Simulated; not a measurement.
Neutral polonium, 84 electrons, occupied as [Xe] 4f14 5d9 6s2 6p5 (not the ground configuration).

Calculated with a radial shooting solver on a logarithmic mesh with Libxc functionals: scalar-relativistic Kohn-Sham, PBE, spin-polarised, spherical densities, finite nucleus; open shells are filled with parallel spins first (spin-orbit coupling, left out, can overturn this in heavy ions); Fermi nuclear charge, rms radius 5.5628 fm.

Energy parts (eV):
part                       energy
total                  -603667.68
kinetic                 686636.50
electron-nucleus      -1509846.86
Hartree                 230491.67
exchange-correlation    -10948.98

Orbitals (lengths in bohr, moments of r in powers of bohr; r(90%) holds 90 % of the orbital's charge):
orbital  occ.  eigenvalue (eV)   <1/r>      <r^2>      <r>  r(90%)
1s up       1        -93216.99   105.2  0.0003356  0.01554  0.0285
1s down     1        -93216.97   105.2  0.0003356  0.01554  0.0285
2s up       1        -16831.23   24.73   0.005075  0.06539   0.102
2s down     1        -16831.09   24.73   0.005075  0.06539   0.102
2p up       3        -14364.32   21.54   0.004359  0.05968  0.0974
2p down     3        -14364.20   21.54   0.004359  0.05968  0.0974
3s up       1        -4090.014   9.161    0.03258   0.1687   0.248
3s down     1        -4089.951   9.161    0.03258   0.1687   0.248
3p up       3        -3387.296   8.241    0.03395   0.1711   0.256
3p down     3        -3387.226   8.241    0.03395   0.1711   0.256
3d up       5        -2690.840   7.718    0.02814   0.1551   0.240
3d down     5        -2690.734   7.718    0.02814   0.1551   0.240
4s up       1        -956.0823   3.958     0.1545   0.3701   0.530
4s down     1        -955.9431   3.958     0.1545   0.3701   0.530
4p up       3        -725.7518   3.546     0.1775   0.3954   0.572
4p down     3        -725.6203   3.546     0.1775   0.3954   0.572
4d up       5        -465.3841   3.193     0.1978   0.4143   0.616
4d down     5        -465.2316   3.193     0.1978   0.4142   0.615
4f up       7        -179.5658   2.815     0.2188   0.4288   0.676
4f down     7        -179.3812   2.816     0.2185   0.4286   0.676
5s up       1        -177.8891   1.696     0.7299   0.8077    1.15
5s down     1        -177.1529   1.698     0.7288   0.8071    1.15
5p up       3        -112.0107   1.461     0.9441   0.9162    1.31
5p down     3        -111.1662   1.462     0.9430   0.9156    1.31
5d up       5         -38.1472   1.137      1.527    1.153    1.71
5d down     4         -37.2345   1.138      1.527    1.153    1.71
6s up       1         -19.1644  0.6480      4.472    1.992    2.89
6s down     1         -18.3584  0.6465      4.501    1.998    2.90
6p up       3          -6.9213  0.4799      8.087    2.655    3.96
6p down     2          -6.2369  0.4737      8.370    2.695    4.05

The highest occupied level is 6p down at -6.237 eV. The density falls to 0.001 e/bohr^3 at r = 4.69 bohr. Spin moment in Bohr magnetons: 2. The electron density at the nucleus is 3.488e+06 e/bohr^3 (large components only). The spin density at the nucleus is -5.931 e/bohr^3 (1s -0.560, 2s -1.449, 3s 0.206, 4s 1.816, 5s -8.151, 6s 2.207).

Cost: the run behind this needed 0.31 s (wall time) on one thread (processor not recorded).
